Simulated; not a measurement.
Z-matrix (Å, degrees):
```
O
Si 1 1.6378
O 2 1.6364 1 106.60
H 3 0.9636 2 116.95 1 -172.15
Si 1 1.6440 2 147.22 3 -160.13
O 5 1.6352 1 111.17 2 157.89
H 6 0.9639 5 116.98 1 56.72
O 5 1.6400 6 106.29 7 176.70
O 5 1.6444 6 111.04 7 -63.72
Si 9 1.6384 5 145.97 6 164.02
O 10 1.6364 9 106.81 5 -161.82
H 11 0.9639 10 116.60 9 164.50
O 10 1.6450 11 110.25 12 44.20
Si 13 1.6393 10 147.23 11 -163.92
O 14 1.6367 13 107.57 10 162.23
H 15 0.9638 14 116.21 13 -150.45
O 14 1.6450 15 109.55 16 -30.03
Si 17 1.6399 14 145.31 15 166.13
O 18 1.6353 17 106.32 14 -164.62
H 19 0.9639 18 116.94 17 -176.97
O 18 1.6439 19 111.18 20 -56.98
Si 21 1.6378 18 147.16 19 -157.92
O 22 1.6364 21 106.60 18 160.21
H 23 0.9637 22 116.93 21 172.00
O 18 1.6444 19 111.00 20 63.44
Si 25 1.6383 18 145.94 19 -164.24
O 26 1.6364 25 106.77 18 162.01
H 27 0.9639 26 116.58 25 -165.27
O 26 1.6449 27 110.30 28 -44.97
Si 29 1.6395 26 147.28 27 163.98
O 30 1.6367 29 107.69 26 -162.32
H 31 0.9638 30 116.13 29 148.55
O 30 1.6450 31 111.03 32 -92.15
O 14 1.6452 15 111.06 16 90.25
O 10 1.6459 11 111.08 12 -76.04
O 26 1.6460 27 111.06 28 75.28
H 1 2.6544 2 73.89 3 179.98
```
Charge 0, spin multiplicity 2.

**Question.** What highest occupied spin orbital, dipole moment and total energy does PBE0-D3(BJ)/def2-SVPD // B3LYP-D3(BJ)/def2-SVP give?

**Answer.** 
```yaml
highest_occupied_spin_orbital: -9.10 eV
dipole_moment: 0.06 D
total_energy: -3823.2012 Ha
```
